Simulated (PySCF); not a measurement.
Precursor series Zr OCH3-Br. All species are isolated molecules in the gas phase. One relaxed conformer stands for each flexible species; it need not be the lowest.

The HOMO from two functionals at the same geometries (r2SCAN-D4/def2-SVP), both in PySCF: PBE-D3(BJ)/def2-TZVP and TPSSh-D3(BJ)/def2-TZVP. 

```csv
species,PBE-D3(BJ)/def2-TZVP (eV)
0 of 4 OCH3 replaced by Br ([Zr(OCH3)4]),-6.00
1 of 4 OCH3 replaced by Br ([Zr(OCH3)3(Br)]),-6.45
2 of 4 OCH3 replaced by Br ([Zr(OCH3)2(Br)2]),-6.86
3 of 4 OCH3 replaced by Br,-7.25
4 of 4 OCH3 replaced by Br ([Zr(Br)4]),-7.66
```

Q: What does TPSSh-D3(BJ)/def2-TZVP give for each?

A: 
- 0 of 4 OCH3 replaced by Br ([Zr(OCH3)4]): -6.70
- 1 of 4 OCH3 replaced by Br ([Zr(OCH3)3(Br)]): -7.08
- 2 of 4 OCH3 replaced by Br ([Zr(OCH3)2(Br)2]): -7.46
- 3 of 4 OCH3 replaced by Br: -7.84
- 4 of 4 OCH3 replaced by Br ([Zr(Br)4]): -8.27
Over these rows, drawn at random from the members with no instability flagged (it was tested for open shells, ions and some series alone), PBE minus TPSSh-D3(BJ): mean +0.63 eV, from +0.60 eV to +0.69 eV.
